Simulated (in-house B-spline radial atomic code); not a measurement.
Ionisation energies along the 85-electron series, configuration [Xe] 4f14 5d10 6s2 6p5, as differences of self-consistent energies. NIST's values go from ground level to ground level; the uncertainty of those that are theory runs from under 0.1 % in few-electron ions to several per cent in heavy many-electron ones. Computed with an all-electron radial atomic-structure program (B-spline basis): non-relativistic Hartree-Fock, average of the configuration, point nuclei.

This level leaves out relativity, spin-orbit splitting included, which matters for heavy ions.

```json
{"ion": "At", "configuration after": "[Xe] 4f14 5d10 6s2 6p4", "ionisation energy (eV)": "9.74", "IE/(q+1)² (eV)": "9.7379", "-ε less Coulomb ΔSCF (eV)": "0.59878", "tabulated value (eV)": "9.31751", "tabulated kind": "measured", "computed minus tabulated (eV)": "0.42"}
{"ion": "Rn+", "configuration after": "[Xe] 4f14 5d10 6s2 6p4", "ionisation energy (eV)": "19.38", "IE/(q+1)² (eV)": "4.8454", "-ε less Coulomb ΔSCF (eV)": "0.52194", "tabulated value (eV)": "18.99", "tabulated kind": "tabulated theory", "computed minus tabulated (eV)": "0.39"}
{"ion": "Fr2+", "configuration after": "[Xe] 4f14 5d10 6s2 6p4", "ionisation energy (eV)": "30.42", "IE/(q+1)² (eV)": "3.3795", "-ε less Coulomb ΔSCF (eV)": "0.47569", "tabulated value (eV)": "33.5", "tabulated kind": "semi-empirical", "computed minus tabulated (eV)": "-3.08"}
{"ion": "Ra3+", "configuration after": "[Xe] 4f14 5d10 6s2 6p4", "ionisation energy (eV)": "?", "IE/(q+1)² (eV)": "?", "-ε less Coulomb ΔSCF (eV)": "?", "tabulated value (eV)": "?", "tabulated kind": "tabulated theory", "computed minus tabulated (eV)": "?"}
{"ion": "Ac4+", "configuration after": "[Xe] 4f14 5d10 6s2 6p4", "ionisation energy (eV)": "56.09", "IE/(q+1)² (eV)": "2.2437", "-ε less Coulomb ΔSCF (eV)": "0.42288", "tabulated value (eV)": "55", "tabulated kind": "tabulated theory", "computed minus tabulated (eV)": "1.09"}
{"ion": "Th5+", "configuration after": "[Xe] 4f14 5d10 6s2 6p4", "ionisation energy (eV)": "70.57", "IE/(q+1)² (eV)": "1.9603", "-ε less Coulomb ΔSCF (eV)": "0.40663", "tabulated value (eV)": "69.1", "tabulated kind": "tabulated theory", "computed minus tabulated (eV)": "1.47"}
{"ion": "Pa6+", "configuration after": "[Xe] 4f14 5d10 6s2 6p4", "ionisation energy (eV)": "?", "IE/(q+1)² (eV)": "?", "-ε less Coulomb ΔSCF (eV)": "?", "tabulated value (eV)": "?", "tabulated kind": "tabulated theory", "computed minus tabulated (eV)": "?"}
{"ion": "U7+", "configuration after": "[Xe] 4f14 5d10 6s2 6p4", "ionisation energy (eV)": "102.56", "IE/(q+1)² (eV)": "1.6026", "-ε less Coulomb ΔSCF (eV)": "0.38449", "tabulated value (eV)": "101", "tabulated kind": "tabulated theory", "computed minus tabulated (eV)": "1.56"}
```

(1) Fill in the row of Ra3+.

(2) Fill in the row of Pa6+.

Answers

(1) ionisation energy (eV): 42.68; IE/(q+1)² (eV): 2.6678; -ε less Coulomb ΔSCF (eV): 0.44481; tabulated value (eV): 41; computed minus tabulated (eV): 1.68.

(2) ionisation energy (eV): 86.07; IE/(q+1)² (eV): 1.7566; -ε less Coulomb ΔSCF (eV): 0.39421; tabulated value (eV): 85.1; computed minus tabulated (eV): 0.97.

Cost: 16 timed runs behind this took 0.09 to 0.17 s of wall time each (median 0.11 s), on one thread (processor not recorded).
